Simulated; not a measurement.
Ru37+, configuration [He] 2s1.5 2p3 3s0.5 (fractional occupations, a model configuration).

All-electron calculation, Dirac Kohn-Sham, PBE, spin-unpolarised, spherical densities, finite nucleus; open shells fill j = l - 1/2 first; Fermi nuclear charge, rms radius 4.4809 fm. Program: a radial shooting solver on a logarithmic mesh with Libxc functionals.

Energy parts (eV):
| part | energy |
|---|---|
| total | -81034.284 |
| kinetic | 85477.348 |
| electron-nucleus | -171409.124 |
| Hartree | 6327.739 |
| exchange-correlation | -1430.247 |

Orbitals (lengths in bohr, moments of r in powers of bohr):
orbital  occ.  eigenvalue (eV)  <1/r>  small-component weight
1s1/2       2        -24742.11  45.97                2.59e-02
2s1/2     1.5        -5571.973  11.04                5.89e-03
2p1/2       2        -5415.971  10.97                5.84e-03
2p3/2       1        -5268.370  10.41                5.67e-03
3s1/2     0.5        -2337.911  4.647                2.40e-03
3p1/2       0        -2285.563  4.610                2.37e-03
3p3/2       0        -2245.132  4.453                2.32e-03
3d3/2       0        -2184.436  4.384                2.26e-03
3d5/2       0        -2173.544  4.340                2.24e-03
4s1/2       0        -1276.692  2.550                1.31e-03
4f5/2       0        -1195.329  2.382                1.20e-03
4f7/2       0        -1193.339  2.374                1.20e-03

The highest occupied level is 3s1/2 at -2337.9 eV. The electron density at the nucleus is 1.071e+05 e/bohr^3. The density falls to 0.001 e/bohr^3 at r = 0.77 bohr.

Run time: the run behind this took 0.07 s (wall time) on one thread (processor not recorded).
